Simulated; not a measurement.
Reactions of CdH$_{6}$O$_{2}$Si$_{2}$, SMILES `[SiH3][O][Cd][O][SiH3]`.

Gas-phase electronic energies from the program, PBE0-D4/def2-TZVP geometries. CCSD(T)/CBS is the MP2 limit (def2-TZVPP, def2-QZVPP) plus CCSD(T) − MP2 in def2-TZVPP, frozen cores. This one scheme is used for every species. Functionals use def2-TZVPP. Elements past krypton have def2 core potentials. For Br, Cd, In outer-core shells are correlated without core-valence functions, which leaves a few kJ/mol of doubt a bond. Scalar relativity is left out up to krypton. One conformer a species, not always the lowest.

| reaction | CCSD(T)/CBS(def2) (eV) |
| --- | --- |
| `[SiH3][O][Cd][O][SiH3]` + `[CH3][Al]([Cl])[Br]` → `[SiH3][O][Cd][Br]` + `[CH3][Al]([Cl])[O][SiH3]` | -1.23 |
| `[SiH3][O][Cd][O][SiH3]` + `N=C[O][AlH2]` → `[AlH2][O]/C=N\[SiH3]` + `[OH][Cd][O][SiH3]` | ? |
| `[SiH3][O][Cd][O][SiH3]` + `CNCF` → `CN([SiH3])CF` + `[OH][Cd][O][SiH3]` | 0.66 |
| `[SiH3][O][Cd][O][SiH3]` + `OC(O)=S` → `OC(=S)O[SiH3]` + `[OH][Cd][O][SiH3]` | 0.09 |
| `[SiH3][O][Cd][O][SiH3]` + `O[Si]O[SiH3]` → `[SiH3]O[Si]O[SiH3]` + `[OH][Cd][O][SiH3]` | 0.10 |
| `[SiH3][O][Cd][O][SiH3]` + `NB(N)Br` → `[NH2][Cd][O][SiH3]` + `NB(Br)O[SiH3]` | -0.02 |
| `[SiH3][O][Cd][O][SiH3]` + `[NH2][Cd][OH]` → `[OH][Cd][O][SiH3]` + `[NH2][Cd][O][SiH3]` | -0.04 |
| `[SiH3][O][Cd][O][SiH3]` + `F[Si]1(Cl)CO1` → `[F][Cd][O][SiH3]` + `[SiH3]O[Si]1(Cl)CO1` | ? |
| `[SiH3][O][Cd][O][SiH3]` + `[F][In]([F])[SH]` → `[F][Cd][O][SiH3]` + `[F][In]([SH])[O][SiH3]` | -0.01 |
| `[SiH3][O][Cd][O][SiH3]` + `BOCO` → `BOCO[SiH3]` + `[OH][Cd][O][SiH3]` | ? |

Problem. Fill in the missing values. (Estimate.)

Solution. The calculation gave: `[SiH3][O][Cd][O][SiH3]` + `N=C[O][AlH2]` → `[AlH2][O]/C=N\[SiH3]` + `[OH][Cd][O][SiH3]`: +0.62 eV; `[SiH3][O][Cd][O][SiH3]` + `F[Si]1(Cl)CO1` → `[F][Cd][O][SiH3]` + `[SiH3]O[Si]1(Cl)CO1`: +0.05 eV; `[SiH3][O][Cd][O][SiH3]` + `BOCO` → `BOCO[SiH3]` + `[OH][Cd][O][SiH3]`: +0.23 eV.

Largest T1 diagnostic: 0.016, for `[F][Cd][O][SiH3]`.

Wall-clock times of runs on species here (5 to 13 atoms): PBE0-D4/def2-TZVPP single point (24 runs), 1.2 to 6.5 s each on 2 to 4 threads, plus one NVIDIA H100 GPU for one of the runs; PBE0-D4/def2-TZVP vibrational analysis (20 runs), 33 s to 4.4 min each on 2 to 4 threads, plus one NVIDIA H100 GPU for one of the runs. They ran on various AMD EPYC, Arm Neoverse and Intel Xeon processors (where recorded). Some hosts and some GPUs were shared with other jobs. The program was a development build.
